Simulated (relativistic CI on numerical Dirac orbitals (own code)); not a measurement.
Am⁸³⁺: sensitivity of the levels to the model

Base calculation: Dirac-Coulomb-Breit CI, separate exchange-only KLI orbitals for each configuration, QED by a radiative potential, unscaled Slater integrals.

Configurations in the expansion (outside the closed core [Ne]): 3s², 3s3p, 3p², 3s3d, 3d², 3p3d, 3p4s, 3d4s, 3s4s, 3s4p, 3s4d, 3s4f, 3s5s, 3s5p, 4s², 3s5d, 3s5f, 3s5g, 3s6s, 3s6p, 3s6d. Levels of other configurations are missing.

The lowest level and the first level of each name with at least 55 % of one term (blank where a level has no safe partner in the second run):

| Level | Base (eV) | Shift (eV) |
| --- | --- | --- |
| 3s² ¹S0 | 0.00 | 0.00 |
| 3s3p ³P°0 | 213.72 | +0.28 |
| 3s3p ³P°1 | 236.87 | +0.28 |
| 3p² ³P0 | 505.67 | +0.60 |
| 3s3p ³P°2 | 1470.28 | +0.27 |
| 3s3p ¹P°1 | 1521.81 | +0.27 |
| 3p² ³P1 | 1741.16 | +0.55 |
| 3s3d ³D1 | 1763.18 | -0.14 |
| 3p3d ³F°2 | 1991.05 | +0.22 |
| 3s3d ³D3 | 2024.97 | -0.14 |
| 3s3d ¹D2 | 2048.13 | -0.14 |
| 3p² ³P2 | 3006.52 | +0.51 |
| 3p² ¹S0 | 3034.09 | +0.52 |
| 3p3d ³P°0 | 3282.49 | +0.17 |
| 3p3d ³P°1 | 3282.58 | +0.17 |
| 3p3d ³F°4 | 3514.48 | +0.13 |
| 3d² ³F2 | 3546.35 | -0.08 |
| 3p3d ³D°3 | 3554.17 | +0.12 |
| 3p3d ¹P°1 | 3572.32 | +0.13 |
| 3d² ³P0 | 3584.73 | -0.04 |
| 3d² ³F3 | 3802.41 | -0.15 |
| 3d² ¹G4 | 3822.24 | -0.13 |

At this charge energies of transitions that change n are usually good to better than 1 %, and those within a shell (Δn = 0) to a few per cent.

(1) One thing was changed in a second run, which moved the levels as shown. Which?
A. one mean potential for all configurations
B. configuration mixing switched off
C. QED terms removed
D. Breit term removed

Results:

(1) A. One mean potential for all configurations. One potential for all configurations removes the relaxation of the orbitals, which moves whole configurations and changes the integrals a little.

LS names give the leading component of a level, which can be under half, so a name can repeat, a term be missing and a line seem to break the LS rules.

Of two timed runs behind this, the shorter took 1 s of wall time and the longer 1.3 s, on one thread (processor not recorded).
